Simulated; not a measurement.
A set of 12 reactions (ligand exchange), with CCSD(T)/CBS values in kJ/mol:

```
                                                                                             reaction      ΔE
                           `[OH][GeH]([F])[SiH2]Cl` + `[SiH3]S` → `[SiH3]S[SiH2]Cl` + `[OH][GeH2][F]`   -62.7
                                       `[F][SnH]([SH])[Cl]` + `CCNC` → `CC[N](C)[SnH]([F])[Cl]` + H₂S    47.8
                                           `O[SiH2][AlH2]` + `O=C[TeH]` → `O=C[Te][SiH2][AlH2]` + H₂O   -23.1
                                                      `O/C=N/BF` + `B[SiH2]O` → `B[SiH2]OBF` + `N=CO`   -65.6
                                         `[OH][GeH2][TeH]` + `N[AsH2]` → `N[AsH][TeH]` + `[OH][GeH3]`     6.5
                     `[SiH3][Sn]([Cl])([Cl])[Cl]` + `CC(C)N` → `CC(C)[NH][Sn]([Cl])([Cl])[Cl]` + SiH₄    27.0
                                                  `[CH3][ZnH]` + `C[SiH2]O` → `C[SiH2][O][ZnH]` + CH₄  -100.3
                                     `[AlH2][CH2]C[TeH]` + `N[AsH2]` → `N[AsH][TeH]` + `C[CH2][AlH2]`   -94.1
                                                        `[SiH3]S` + `O[AsH2]` → `[SiH3]O[AsH2]` + H₂S   -38.2
                                            `C=CC[O][AlH2]` + `C=C=C=N` → `C=C=C=[N][AlH2]` + `C=CCO`    22.5
`[NH2][Al]([F])[NH][SiH3]` + `C[O][Ga]([OH])[Br]` → `C[O][Ga]([Br])[O][SiH3]` + `[NH2][Al]([NH2])[F]`   -41.1
                                                    `C[Se][AlH][F]` + HBr → `[F][AlH][Br]` + `C[SeH]`   -45.9
```

Gas-phase electronic energies from the program, PBE0-D4/def2-TZVP geometries. CCSD(T)/CBS is the MP2 limit (def2-TZVPP, def2-QZVPP) plus CCSD(T) − MP2 in def2-TZVPP, frozen cores. This one scheme is used for every species. Functionals use def2-TZVPP. B3LYP here is the variant with VWN-RPA as its local correlation; programs differ in this. Elements past krypton have def2 core potentials. For As, Br, Ga, Ge, Se, Sn, Te outer-core shells are correlated without core-valence functions, which leaves a few kJ/mol of doubt a bond. Scalar relativity is left out up to krypton. Each species was taken in one conformer, which may not be the lowest. Close contacts that the SMILES don't draw, and that count in the energies: Al···Te 2.86 Å in `O=C[Te][SiH2][AlH2]`.

(1) Give the mean, mean absolute and largest difference (level minus CCSD(T)/CBS, kJ/mol) for: PBE-D4, B3LYP-D4, ωB97M-V, r2SCAN, PBE0, B3LYP, HF/def2-TZVPP, MP2/def2-TZVPP, SCS-MP2/def2-TZVPP, CCSD/def2-TZVPP, HF/def2-QZVPP, HF/CBS(def2), MP2/CBS(def2), CCSD/CBS(def2). (An estimate is asked.)

The largest T1 diagnostic in the set is 0.016, for `C=C=C=[N][AlH2]` (customary mark 0.02).

CCSD(T)/CBS is a level of theory with its own doubt, and the functionals carry their triple-zeta basis error, so these figures describe this set and don't rank the functionals.

Answers

(1) Computed: 
```json
{"level": "PBE-D4", "mean": "4.9", "mean absolute": "11.1", "largest": "16.5"}
{"level": "B3LYP-D4", "mean": "2.2", "mean absolute": "6.1", "largest": "17.2"}
{"level": "ωB97M-V", "mean": "2.7", "mean absolute": "3.9", "largest": "10.7"}
{"level": "r2SCAN", "mean": "2.5", "mean absolute": "6.1", "largest": "13.7"}
{"level": "PBE0", "mean": "6.3", "mean absolute": "9.6", "largest": "23.8"}
{"level": "B3LYP", "mean": "6.1", "mean absolute": "10.5", "largest": "33.3"}
{"level": "HF/def2-TZVPP", "mean": "2.8", "mean absolute": "15.5", "largest": "63.7"}
{"level": "MP2/def2-TZVPP", "mean": "-1.6", "mean absolute": "2.9", "largest": "-8.9"}
{"level": "SCS-MP2/def2-TZVPP", "mean": "-0.5", "mean absolute": "4.6", "largest": "16.4"}
{"level": "CCSD/def2-TZVPP", "mean": "2.1", "mean absolute": "4.4", "largest": "21.3"}
{"level": "HF/def2-QZVPP", "mean": "2.2", "mean absolute": "16.2", "largest": "65.1"}
{"level": "HF/CBS(def2)", "mean": "2.2", "mean absolute": "16.2", "largest": "65.3"}
{"level": "MP2/CBS(def2)", "mean": "-2.6", "mean absolute": "3.4", "largest": "-10.8"}
{"level": "CCSD/CBS(def2)", "mean": "1.0", "mean absolute": "2.7", "largest": "11.0"}
```

Wall times of runs on species here (2 to 16 atoms): PBE-D4/def2-TZVPP single point (44 runs), 0.2 to 13 s each on 2 to 4 threads, plus one NVIDIA H100 GPU for 3 of the runs; B3LYP-D4/def2-TZVPP single point (44 runs), 0.25 to 17 s each on 2 to 4 threads, plus one NVIDIA H100 GPU for 3 of the runs; wB97M-V/def2-TZVPP single point (44 runs), 0.55 to 27 s each on 2 to 4 threads, plus one NVIDIA H100 GPU for 3 of the runs; CCSD(T)/def2-QZVPP single point (10 runs), 1.4 s to 9.2 min each on 2 to 4 threads, plus one NVIDIA H100 GPU for 3 of the runs; PBE0-D4/def2-TZVP relaxation (44 runs), 0.6 s to 1.7 min each on 2 to 4 threads, plus one NVIDIA H100 GPU for 5 of the runs; PBE0-D4/def2-TZVP vibrational analysis (39 runs), 0.8 s to 9.2 min each on 2 to 4 threads, plus one NVIDIA H100 GPU for 4 of the runs. They ran on various AMD EPYC, Arm Neoverse and Intel Xeon processors (where recorded). Some hosts and some GPUs were shared, and the program was a development build.
